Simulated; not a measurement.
Reactions of C2H6BFSi, SMILES `B[SiH]1CC1F`.

Gas-phase electronic energies from the program, PBE0-D4/def2-TZVP geometries. CBS: MP2 limit from def2 TZ/QZ plus the TZ coupled-cluster correction, frozen cores. This one scheme is used for every species. DFT in def2-TZVPP. For Br outer-core shells are correlated without core-valence functions, which leaves a few kJ/mol of doubt a bond. Scalar relativity is left out up to krypton. Each species was taken in one conformer, which may not be the lowest. Close contacts that the SMILES don't draw, and that count in the energies: S···B 2.17 Å in `BC=S`.

```tsv
reaction	CCSD(T)/CBS(def2) (kJ/mol)
`B[Si@@H]1C[C@H]1F` + `CSC=N` → `BN=CSC` + `FC1C[SiH2]1`	?
`B[Si@@H]1C[C@H]1F` + `C=S` → `BC=S` + `FC1C[SiH2]1`	?
`B[Si@@H]1C[C@H]1F` + `CB(N)N` → `BNB(C)N` + `FC1C[SiH2]1`	-132
`B[Si@@H]1C[C@H]1F` + `OCO[SiH3]` → `BOCO[SiH3]` + `FC1C[SiH2]1`	-146
`B[Si@@H]1C[C@H]1F` + HBr → `BBr` + `FC1C[SiH2]1`	-88
`B[Si@@H]1C[C@H]1F` + `NCS` → `BSCN` + `FC1C[SiH2]1`	-106
```

(1) Fill in the missing values. (Estimate.)

Largest T1 diagnostic: 0.021, for `BC=S`.

Results:

(1) Computed: `B[Si@@H]1C[C@H]1F` + `CSC=N` → `BN=CSC` + `FC1C[SiH2]1`: -115.0 kJ/mol; `B[Si@@H]1C[C@H]1F` + `C=S` → `BC=S` + `FC1C[SiH2]1`: -27.3 kJ/mol.

Wall times of runs on species here (2 to 13 atoms): PBE0-D4/def2-TZVPP single point (14 runs), 0.5 to 4.5 s each; PBE0-D4/def2-TZVP vibrational analysis (12 runs), 3.5 s to 3.2 min each. They ran on 2 to 4 threads of various AMD EPYC, Arm Neoverse and Intel Xeon processors (where recorded). Some hosts were shared, so the times are rough. The program was a development build.
